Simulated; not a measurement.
A set of 12 reactions (group exchange), with CCSD(T)/CBS values in kJ/mol:

```json
{"reaction": "`CC[SiH2][SbH2]` + `[SiH3]CS` → `SC[SiH2][SbH2]` + `CC[SiH3]`", "ΔE": "-1.8"}
{"reaction": "`[CH3][AlH][S]C` + `C#COC=O` → `C#C[O][AlH][CH3]` + `CSC=O`", "ΔE": "-61.5"}
{"reaction": "`[CH3][GeH]([F])[F]` + `CF` → `[CH3][GeH]([F])[CH2]F` + H–F", "ΔE": "99.3"}
{"reaction": "`C=CC(O)F` + `[SiH3]S` → `OC(F)[SiH2]S` + `C=C`", "ΔE": "2.8"}
{"reaction": "`[AlH2][CH2][SiH3]` + `[OH][SbH2]` → `[OH][SbH][CH2][SiH3]` + `[AlH3]`", "ΔE": "13.2"}
{"reaction": "`CCCC1CCCCC1` + `[SiH3][SiH2][SeH]` → `C[SiH]([SiH3])[SeH]` + `CCC1CCCCC1`", "ΔE": "-50.6"}
{"reaction": "`[CH3][GeH]([F])[F]` + SiH₄ → `[CH3][GeH]([F])[SiH3]` + H–F", "ΔE": "64.0"}
{"reaction": "`[SiH3]C1=NCO1` + `[BH2][GeH2][SiH3]` → `[BH2][GeH2][SiH2][SiH3]` + `C1=NCO1`", "ΔE": "-13.7"}
{"reaction": "`C[O][GeH]([CH3])[SeH]` + `CC(C)C(C)Cl` → `C[O][GeH]([Cl])[SeH]` + `CC(C)C(C)C`", "ΔE": "-86.1"}
{"reaction": "`CCC(CC)CC` + `CCC` → `CCC(CC)C(C)C` + `CC`", "ΔE": "-1.6"}
{"reaction": "`CBC(Cl)Br` + `CB[SiH3]` → `CBB(C)[SiH3]` + `ClCBr`", "ΔE": "28.6"}
{"reaction": "`CC[Si]CC` + `CC(C)S` → `CC[Si]C` + `CCC(C)S`", "ΔE": "-13.9"}
```

Program: an electronic-structure code. Geometries: PBE0-D4/def2-TZVP. ΔE: electronic, gas phase. CCSD(T)/CBS is the MP2 limit (def2-TZVPP, def2-QZVPP) plus CCSD(T) − MP2 in def2-TZVPP, frozen cores. This one scheme is used for every species. Functionals use def2-TZVPP. B3LYP here is the variant with VWN-RPA as its local correlation; programs differ in this. Elements past krypton have def2 core potentials. For Br, Ge, Sb, Se outer-core shells are correlated without core-valence functions, which leaves a few kJ/mol of doubt a bond. Scalar relativity is left out up to krypton. One conformer a species, not always the lowest. Close contacts that the SMILES don't draw, and that count in the energies: Br···B 2.46 Å in `CBC(Cl)Br`.

Question: Give the mean, mean absolute and largest difference (level minus CCSD(T)/CBS, kJ/mol) for: PBE-D4, r2SCAN-D4, PBE0-D4, B3LYP-D4, ωB97M-V, r2SCAN, PBE0, B3LYP, HF/def2-TZVPP, SCS-MP2/def2-TZVPP, CCSD/def2-TZVPP, MP2/def2-QZVPP, MP2/CBS(def2), CCSD/CBS(def2). (Best estimate.)

Answer: The calculation gave: 
```csv
level,mean,mean absolute,largest
PBE-D4,-2.6,4.9,-10.2
r2SCAN-D4,0.0,4.8,10.5
PBE0-D4,-1.6,4.0,-10.6
B3LYP-D4,-0.1,4.0,-7.2
ωB97M-V,1.5,2.8,9.5
r2SCAN,0.5,5.3,11.7
PBE0,0.0,4.7,13.3
B3LYP,2.7,7.1,13.7
HF/def2-TZVPP,8.5,12.2,34.3
SCS-MP2/def2-TZVPP,3.4,4.2,15.7
CCSD/def2-TZVPP,2.3,3.1,8.8
MP2/def2-QZVPP,0.4,2.8,7.2
MP2/CBS(def2),-0.3,2.3,6.8
CCSD/CBS(def2),0.7,1.5,-2.8
```

The largest T1 diagnostic in the set is 0.016, for `C#COC=O` (customary mark 0.02).

CCSD(T)/CBS is a level of theory with its own doubt, and the functionals carry their triple-zeta basis error, so these figures describe this set and don't rank the functionals.

Wall-clock times of runs on species here (2 to 27 atoms): PBE-D4/def2-TZVPP single point (46 runs), 0.2 to 15 s each on 2 to 6 threads, plus one NVIDIA H100 GPU for 7 of the runs; B3LYP-D4/def2-TZVPP single point (46 runs), 0.25 to 16 s each on 2 to 6 threads, plus one NVIDIA H100 GPU for 7 of the runs; B97M-V/def2-TZVPP single point (32 runs), 0.45 to 16 s each on 2 to 4 threads, plus one NVIDIA H100 GPU for 4 of the runs; CCSD(T)/def2-QZVPP single point (7 runs), 0.75 s to 4.8 min each on 2 threads, plus one NVIDIA H100 GPU for 2 of the runs; PBE0-D4/def2-TZVP relaxation (46 runs), 0.76 s to 2.5 min each on 2 to 6 threads, plus one NVIDIA H100 GPU for 8 of the runs; PBE0-D4/def2-TZVP vibrational analysis (27 runs), 1.2 s to 4.3 min each on 2 to 4 threads. They ran on various AMD EPYC, Arm Neoverse and Intel Xeon processors (where recorded). Some hosts and some GPUs were shared, so the times are rough. The program was a development build.
